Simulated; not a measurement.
Final energies of [Ti(OH)3]+ ([OH][Ti+]([OH])[OH]) in kcal/mol relative to the state "singlet", each level at its own relaxed geometry (unnamed code in def2-TZVP; open shells unrestricted; singlets unrestricted at PBE, unrestricted at r2SCAN, unrestricted at B3LYP (VWN5), unrestricted at PBE0). A star marks a level that ends at another structure (bonds, symmetry or shape) than PBE0. A few starts can't show that the lowest structure is among them.

The multiplicity alone is fixed; the levels may sit in different spatial states of the open shells.

The structure taken as zero, at PBE0/def2-TZVP:

```xyz
7

Ti     0.1536     0.3674     0.2272
O      1.5273    -0.0676    -0.7255
H      2.2531    -0.6527    -0.9724
O     -0.2400    -0.7147     1.5149
H     -0.8579    -1.2236     2.0528
O     -1.1890     1.0171    -0.6441
H     -1.6471     1.2741    -1.4530
```
Charge +1, spin multiplicity 1.

Some of these ends are very flat (a mode under 20 cm⁻¹), so their symmetry is not resolved and earns no star.

| state | ends at PBE0 as | PBE | r2SCAN | B3LYP (VWN5) | PBE0 |
|---|---|---|---|---|---|
| singlet | bonds of the start, pyramidal, angles summing to 347° (C3) | 0.0 | 0.0 | 0.0 | 0.0 |
| triplet | bonds of the start, pyramidal, angles summing to 349° (Cs) | 75.3* | 75.3* | 68.0* | 70.2 |

* triplet, PBE: same bonds, trigonal planar (C3v); against PBE0: O–Ti 1.82 against 1.76/2.12 Å; sorted bond angles differing by up to 45°, perhaps another electronic state.
* triplet, r2SCAN: same bonds, trigonal planar (C3v); against PBE0: O–Ti 1.82 against 1.76/2.12 Å; sorted bond angles differing by up to 44°, perhaps another electronic state.
* triplet, B3LYP (VWN5): same bonds, pyramidal, angles summing to 347° (Cs); against PBE0: O–Ti 1.75/1.90 against 1.76/2.12 Å; sorted bond angles differing by up to 28°, perhaps another electronic state.
